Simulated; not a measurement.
# Ge18H24 rod of 3 cages (charge 0, multiplicity 1)

Level of theory: PBE0-D3(BJ)/def2-SVP // PBE-D3(BJ)/def2-SVP run with an electronic-structure code.

```
Item                    Value
-------------  --------------
HOMO                 -6.83 eV
dipole moment          0.06 D
LUMO                 -1.14 eV
HOMO–LUMO gap         5.69 eV
total energy   -1017478.41 eV
```

Bonded distances (Å): Ge1–Ge2 2.455, Ge1–Ge3 2.455, Ge1–Ge4 2.455, Ge1–H19 1.563, Ge2–Ge5 2.451, Ge2–Ge7 2.452, Ge2–H20 1.562, Ge3–Ge6 2.454, Ge3–Ge8 2.455, Ge3–Ge9 2.454, Ge4–Ge10 2.452, Ge4–Ge11 2.451, Ge4–H21 1.562, Ge5–Ge12 2.448, Ge5–H22 1.557, Ge5–H23 1.558, Ge6–Ge12 2.451, Ge6–H24 1.558, Ge6–H25 1.558, Ge7–Ge13 2.452, Ge7–Ge14 2.451, Ge7–H26 1.562, Ge8–Ge13 2.455, Ge8–Ge15 2.455, Ge8–H27 1.563, Ge9–Ge16 2.451, Ge9–H28 1.558, Ge9–H29 1.558, Ge10–Ge14 2.451, Ge10–Ge15 2.452, Ge10–H30 1.562, Ge11–Ge16 2.448, Ge11–H31 1.558, Ge11–H32 1.557, Ge12–Ge17 2.448, Ge12–H33 1.562, Ge13–Ge17 2.451, Ge13–H34 1.562, Ge14–H35 1.558, Ge14–H36 1.558, Ge15–Ge18 2.451, Ge15–H37 1.562, Ge16–Ge18 2.448, Ge16–H38 1.562, Ge17–H39 1.557, Ge17–H40 1.558, Ge18–H41 1.558, Ge18–H42 1.557. Angles (°): Ge2–Ge1–Ge3 109.8, Ge2–Ge1–Ge4 110.5, Ge2–Ge1–H19 109.1, Ge3–Ge1–Ge4 109.8, Ge3–Ge1–H19 108.5, Ge4–Ge1–H19 109.1, Ge1–Ge2–Ge5 109.8, Ge1–Ge2–Ge7 108.8, Ge1–Ge2–H20 108.8, Ge5–Ge2–Ge7 110.3, Ge5–Ge2–H20 110.0, Ge7–Ge2–H20 109.2, Ge1–Ge3–Ge6 109.5, Ge1–Ge3–Ge8 107.9, Ge1–Ge3–Ge9 109.5, Ge6–Ge3–Ge8 109.5, Ge6–Ge3–Ge9 110.8, Ge8–Ge3–Ge9 109.5, Ge1–Ge4–Ge10 108.8, Ge1–Ge4–Ge11 109.8, Ge1–Ge4–H21 108.8, Ge10–Ge4–Ge11 110.3, Ge10–Ge4–H21 109.2, Ge11–Ge4–H21 110.0, Ge2–Ge5–Ge12 109.5, Ge2–Ge5–H22 109.6, Ge2–Ge5–H23 110.0, Ge12–Ge5–H22 109.8, Ge12–Ge5–H23 110.1, H22–Ge5–H23 107.9, Ge3–Ge6–Ge12 110.3, Ge3–Ge6–H24 109.3, Ge3–Ge6–H25 109.3, Ge12–Ge6–H24 110.1, Ge12–Ge6–H25 110.1, H24–Ge6–H25 107.8, Ge2–Ge7–Ge13 108.8, Ge2–Ge7–Ge14 110.1, Ge2–Ge7–H26 109.0, Ge13–Ge7–Ge14 110.1, Ge13–Ge7–H26 109.0, Ge14–Ge7–H26 109.9, Ge3–Ge8–Ge13 109.8, Ge3–Ge8–Ge15 109.8, Ge3–Ge8–H27 108.5, Ge13–Ge8–Ge15 110.5, Ge13–Ge8–H27 109.1, Ge15–Ge8–H27 109.1, Ge3–Ge9–Ge16 110.3, Ge3–Ge9–H28 109.3, Ge3–Ge9–H29 109.3, Ge16–Ge9–H28 110.1, Ge16–Ge9–H29 110.1, H28–Ge9–H29 107.8, Ge4–Ge10–Ge14 110.1, Ge4–Ge10–Ge15 108.8, Ge4–Ge10–H30 109.0, Ge14–Ge10–Ge15 110.1, Ge14–Ge10–H30 109.9, Ge15–Ge10–H30 109.0, Ge4–Ge11–Ge16 109.5, Ge4–Ge11–H31 110.0, Ge4–Ge11–H32 109.6, Ge16–Ge11–H31 110.1, Ge16–Ge11–H32 109.8, H31–Ge11–H32 107.9, Ge5–Ge12–Ge6 109.1, Ge5–Ge12–Ge17 109.8, Ge5–Ge12–H33 109.6, Ge6–Ge12–Ge17 109.1, Ge6–Ge12–H33 109.5, Ge17–Ge12–H33 109.6, Ge7–Ge13–Ge8 108.8, Ge7–Ge13–Ge17 110.3, Ge7–Ge13–H34 109.2, Ge8–Ge13–Ge17 109.8, Ge8–Ge13–H34 108.8, Ge17–Ge13–H34 110.0, Ge7–Ge14–Ge10 109.2, Ge7–Ge14–H35 109.9, Ge7–Ge14–H36 109.9, Ge10–Ge14–H35 109.9, Ge10–Ge14–H36 109.9, H35–Ge14–H36 108.0, Ge8–Ge15–Ge10 108.8, Ge8–Ge15–Ge18 109.8, Ge8–Ge15–H37 108.8, Ge10–Ge15–Ge18 110.3, Ge10–Ge15–H37 109.2, Ge18–Ge15–H37 110.0, Ge9–Ge16–Ge11 109.1, Ge9–Ge16–Ge18 109.1, Ge9–Ge16–H38 109.5, Ge11–Ge16–Ge18 109.8, Ge11–Ge16–H38 109.6, Ge18–Ge16–H38 109.6, Ge12–Ge17–Ge13 109.5, Ge12–Ge17–H39 109.8, Ge12–Ge17–H40 110.1, Ge13–Ge17–H39 109.6, Ge13–Ge17–H40 110.0, H39–Ge17–H40 107.9, Ge15–Ge18–Ge16 109.5, Ge15–Ge18–H41 110.0, Ge15–Ge18–H42 109.6, Ge16–Ge18–H41 110.1, Ge16–Ge18–H42 109.8, H41–Ge18–H42 107.9.
